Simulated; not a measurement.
The antimony ion Sb2+, 49 electrons, occupied as [Kr] 4d10 5s2 5p1. Method: Dirac Kohn-Sham, PBE, spin-unpolarised, spherical densities, point nucleus; open shells are shared between the two j in proportion to 2j + 1; speed of light set to 1370.36 atomic units (10 times the physical value, a model run); computed with a radial shooting solver on a logarithmic mesh with Libxc functionals.

Normalised radial functions P(r) = r R(r) (large component), r in bohr:

| r | 4p1/2 | 4d5/2 |
|---|---|---|
| 0.002016 | 0.0025 | 0.0000 |
| 0.00308 | 0.0057 | 0.0000 |
| 0.004745 | 0.0129 | 0.0002 |
| 0.007308 | 0.0287 | 0.0005 |
| 0.01117 | 0.0605 | 0.0018 |
| 0.0172 | 0.1227 | 0.0060 |
| 0.0265 | 0.2276 | 0.0190 |
| 0.04081 | 0.3656 | 0.0551 |
| 0.06237 | 0.4541 | 0.1403 |
| 0.09607 | 0.3139 | 0.3063 |
| 0.148 | -0.1841 | 0.5136 |
| 0.2261 | -0.6662 | 0.5516 |
| 0.3483 | -0.3344 | 0.1267 |
| 0.5365 | 0.7689 | -0.6553 |
| 0.8264 | 1.2270 | -1.0827 |
| 1.263 | 0.6670 | -0.8028 |
| 1.945 | 0.1411 | -0.3125 |
| 2.996 | 0.0093 | -0.0568 |
| 4.578 | 0.0001 | -0.0036 |
| 7.052 | 0.0000 | 0.0000 |

4p1/2: eigenvalue -117.79 eV, 2 radial nodes at r = 0.129, 0.402 bohr, <r> = 0.865 bohr, 90 % of the charge inside 1.27 bohr. 4d5/2: eigenvalue -53.440 eV, 1 radial node at r = 0.376 bohr, <r> = 1.02 bohr, 90 % of the charge inside 1.56 bohr.

The run behind this took 0.18 s (wall time) on one thread (processor not recorded).
